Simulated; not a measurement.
Isolated molecules relaxed with PBE0-D4/def2-TZVP; ΔE leaves out vibrations. CCSD(T)/CBS is the MP2 limit (def2-TZVPP, def2-QZVPP) plus CCSD(T) − MP2 in def2-TZVPP, frozen cores. This one scheme is used for every species. DFT in def2-TZVPP. B3LYP here is the variant with VWN-RPA as its local correlation; programs differ in this. Each species was taken in one conformer, which may not be the lowest.

`CO[SiH](O)C=O` + `CO[SiH](C)Cl` → `CO[Si@H](O)C[Si@@H](Cl)OC` + `C=O`  (formal exchange of groups at the Si–C bond)

(1) Is it downhill or uphill in electronic energy at CCSD(T)/CBS, and by how much? (Best estimate.)

(2) What do these levels give: PBE-D4, r2SCAN-D4, B3LYP-D4, B2PLYP, PBE, PBE0, HF/def2-TZVPP, SCS-MP2/def2-TZVPP, CCSD/def2-TZVPP, HF/CBS(def2), MP2/CBS(def2), CCSD/CBS(def2)? (An estimate is asked.)

Largest T1 diagnostic among the species: 0.015.

## Answers

(1) The calculation gave: Downhill: ΔE = -7.2 kcal/mol.

(2) Computed: PBE-D4 -6.2, r2SCAN-D4 -6.9, B3LYP-D4 -6.6, B2PLYP -5.8, PBE -4.6, PBE0 -5.8, HF/def2-TZVPP -5.8, SCS-MP2/def2-TZVPP -7.7, CCSD/def2-TZVPP -7.5, HF/CBS(def2) -5.7, MP2/CBS(def2) -8.1, CCSD/CBS(def2) -7.1 kcal/mol.

From PBE to PBE0 (25 % exact exchange), in def2-TZVPP and without D4, ΔE moves by −1.1 kcal/mol. The D4 term adds −2.4 kcal/mol with B3LYP and −1.5 kcal/mol with PBE0; it sums over pairs of atoms, weighted by their polarisabilities, and B3LYP, whose exchange is more repulsive, gets the larger term.

Wall times of runs on species here (4 to 20 atoms): PBE0-D4/def2-TZVPP single point (4 runs), 0.35 to 3.6 s each on 2 to 4 threads, plus one NVIDIA H100 GPU for one of the runs; CCSD(T)/def2-TZVPP single point (4 runs), 1 s to 5.5 min each on 2 to 4 threads, plus one NVIDIA H100 GPU for one of the runs. The processor was Arm Neoverse V2 (where recorded). Some hosts and some GPUs were shared, so the times are rough. The program was a development build.
